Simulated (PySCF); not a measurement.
Work out the structure from these simulated measurements.

Formula: C5H7FSSi.

| Quantity | Value |
| --- | --- |
| NMR, other nuclei | isotropic shieldings of nuclei other than C and H, by class: 248 (1 F), 402 (1 Si), 444 (1 S) ppm [GIAO PBE0/pcSseg-1] |
| 1H NMR | chemical shifts (computed TMS as zero) by class: 6.50 (1 H), 4.67 (2 H), 4.67 (1 H), 2.29 (3 H) ppm [GIAO PBE0/pcSseg-1] |
| Polarisability | 105.9 au [wB97X-D/def2-SVPD] |
| Rotational structure | rotational constants A, B, C: 2.925, 0.898, 0.696 GHz [GFN2-xTB] |
| Triplet | lowest triplet excitation (Tamm–Dancoff): 2.36 eV [TDA wB97X-D/def2-SVPD] |
| Dipole | 2.94 D [wB97X-D/def2-SVPD] |
| 13C NMR | chemical shifts (computed TMS as zero) by class: 182.9 (1 C), 163.6 (1 C), 132.9 (1 C), 89.4 (1 C), 22.2 (1 C) ppm [GIAO PBE0/pcSseg-1] |
| UV, first state | lowest singlet excitation: 3.76 eV (330 nm, f = 0.156) [TDDFT wB97X-D/def2-SVPD] |

The electronic properties come from PySCF, for the isolated species, density fitting. Levels stand in brackets. The structure is a single GFN2-xTB conformer in the gas phase; no vibrational or solvent corrections. Each NMR value is the plain mean over a class of atoms that symmetry, rotation or inversion makes alike.

**Question.** What is the compound? Reason from the data.

**Answer.** Numbering: `[CH3:1][S:2][C:3]1=[CH:4][C:5]([F:6])=[CH:7][SiH2:8]1`. Its formula, C5H7FSSi, gives 3 degrees of unsaturation: 1 ring and 2 π bonds in the structure found. 5 carbons fall into 5 classes; from least to most shielded: vinylic C–F carbon [C5] (182.9 ppm), fully substituted alkene carbon [C3] (163.6 ppm), alkene CH carbon [C4] (132.9 ppm), alkene CH carbon [C7] (89.4 ppm), S-methyl carbon [C1] (22.2 ppm). Hydrogen classes from least to most shielded: 1 H on an alkene CH carbon, C4 (6.50 ppm), 2 H on an SiH2 silicon, Si8 (4.67 ppm), 1 H on an alkene CH carbon, C7 (4.67 ppm), 3 H on an S-methyl carbon, C1 (2.29 ppm). The other shieldings belong to: 248 ppm, vinyl fluorine [F6]; 402 ppm, SiH2 silicon [Si8]; 444 ppm, sulfide sulfur [S2]. The optimised geometry has point group Cs and is an asymmetric top. Structure: `FC1C=C(SC)[SiH2]C=1`. Computed isomers that give other values at the same levels: `C#C/C=C(\[SiH2]F)SC` (rotational constant A: 1.923 GHz; this holds for the one conformer computed). The assignments are read from this structure; whether some other isomer fits the data as well wasn't checked.

Conformer computed: `[CH3:1][S:2][C:3]1=[CH:4][C:5]([F:6])=[CH:7][SiH2:8]1`: C1–S2–C3–C4 180°.

Time and hardware: 3 timed runs behind this (inputs of 15 atoms) took 50 s to 1.9 min of wall time each, on one thread of Intel Xeon at 2.5 GHz (where recorded). Of these: PBE0/pcSseg-1 NMR shielding, 50 s; TDDFT wB97X-D/def2-SVPD, 91 s. This isn't a like-for-like benchmark. Some hosts were shared with other jobs, which can slow a run.
